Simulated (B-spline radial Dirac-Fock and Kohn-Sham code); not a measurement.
Widths and yields of inner-shell holes in Am⁵⁺

System: Am⁵⁺, configuration [Rn] 5f4.

Method: one-electron (LDA, Dirac) transition rates at Dirac-Fock energies. Computed with a radial finite-basis atomic code.

Partial widths are in eV. Coster-Kronig decay leaves a hole in the same principal shell; its rates are the weakest part of the model, often 1.5 to 2.5 times too large and more for N holes. Holes without an open Auger channel, or with an unreliable SCF state, are not listed.

| hole | radiative | Auger | Coster-Kronig | total | fluorescence yield | lifetime (fs) |
| --- | --- | --- | --- | --- | --- | --- |
| K | 103 | 2.18 | 0 | 106 | 0.979 | 0.00624 |
| L1 | 2.90 | 2.29 | 11.5 | 16.7 | 0.174 | 0.0394 |
| L2 | 4.98 | 3.14 | 2.55 | 10.7 | 0.467 | 0.0617 |
| L3 | 4.16 | 4.76 | 0 | 8.92 | 0.466 | 0.0738 |
| M1 | 0.142 | 1.72 | 17.7 | 19.6 | 0.00726 | 0.0336 |
| M2 | 0.152 | 1.83 | 13.3 | 15.3 | 0.00997 | 0.0431 |
| M3 | 0.171 | 2.61 | 8.50 | 11.3 | 0.0151 | 0.0583 |
| M4 | 0.223 | 3.57 | 0.0847 | 3.87 | 0.0575 | 0.170 |
| M5 | 0.205 | 3.83 | 0 | 4.03 | 0.0509 | 0.163 |
| N1 | 0.00881 | 0.490 | 10.2 | 10.7 | 0.000826 | 0.0617 |
| N2 | 0.0107 | 0.533 | 8.62 | 9.16 | 0.00117 | 0.0718 |
| N3 | 0.00753 | 0.609 | 8.09 | 8.71 | 0.000865 | 0.0756 |
| N4 | 0.00497 | 0.721 | 5.04 | 5.76 | 0.000863 | 0.114 |
| N5 | 0.00380 | 0.815 | 4.59 | 5.41 | 0.000703 | 0.122 |
| N6 | 0.000170 | 0.331 | 0 | 0.331 | 0.000513 | 1.99 |
| N7 | 0.000153 | 0.397 | 0 | 0.398 | 0.000385 | 1.66 |
